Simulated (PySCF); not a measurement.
Isomers of [C6H11F3N]+ (charge +1), one GFN2-xTB conformer each. Single-point energies are computed at PBE0/pcSseg-1 (PySCF, gas phase, no added dispersion term), electronic only.

Question: Rank them by PBE0/pcSseg-1 energy, lowest first (kcal/mol).
A. `[CH3:1][CH2:2][C@@H:3]1[CH2:4][NH2+:5][C@@H:6]1[C:7]([F:8])([F:9])[F:10]` (charge +1) with C1–C2–C3–C4 -73°, C2–C3–C4–N5 -130°, C3–C4–N5–C6 8°, C4–N5–C6–C7 112°, C2–C3–C6–N5 127°
B. `C[N+]1(C)CC(C(F)(F)F)C1`

Answer: B (0.0), A (2.5).

As drawn, the higher has an N–H bond, which the lower lacks. Neighbours under 5.0 kcal/mol apart (C[N+]1(C)CC(C(F)(F)F)C1 and CC[C@@H]1C[NH2+][C@@H]1C(F)(F)F) can change places with a better method, another conformer or zero-point energy. GFN2-xTB itself gives, in the same order: 0.0, 18.7. Both levels put the same isomer lowest.

Question: Which frontier levels and rotational constants go with these structures?

Answer: 
```json
{"SMILES": "C[N+]1(C)CC(C(F)(F)F)C1", "HOMO (eV, PBE0/pcSseg-1)": "-14.61", "LUMO (eV)": "-3.82", "A, B, C (MHz)": "2714, 834.0, 814.9"}
{"SMILES": "CC[C@@H]1C[NH2+][C@@H]1C(F)(F)F", "HOMO (eV, PBE0/pcSseg-1)": "-13.54", "LUMO (eV)": "-4.62", "A, B, C (MHz)": "2032, 1017, 809.8"}
```

Question: As an exercise, what shares would exp(−E/RT) give at 1000 K from these electronic energies alone (no entropy, no degeneracies)?

Answer: RT = 1.987 kcal/mol: C[N+]1(C)CC(C(F)(F)F)C1 77.9 %, CC[C@@H]1C[NH2+][C@@H]1C(F)(F)F 22.1 %.

Time and hardware: of two timed runs behind this (PBE0/pcSseg-1 NMR shielding; inputs of 21 atoms), the shorter took 34 s of wall time and the longer 82 s, on one thread (processor not recorded).
